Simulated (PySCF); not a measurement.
# Correlation energy of Al+ (aluminium, charge +1)

[Ne] 3s1 3d1, high-spin 3D determinant (an excited configuration). Calculation: PySCF 2.14, in dyall-av3z; scalar relativity by spin-free X2C-1e. Frozen: [Ne]; 2 electrons correlated; the 22 highest virtual orbitals of each spin left out.

With two correlated electrons CCSD is exact within the correlated space (frozen core and kept virtual orbitals).

```
level  correlation energy (mhartree)
 CCSD                          -7.78
```

Diagnostics: T1 = 0.0088, D1 = 0.0174, largest double amplitude 0.052.

Q: Is a single reference adequate?

A: Yes: T1 lies below 0.03 and no double amplitude reaches 0.07.

Cost: the PySCF run behind this took 2.8 s of wall time on one thread of Arm Neoverse V2. The host was shared, so the time is rough. Work shared with other runs, such as the integrals, isn't counted.
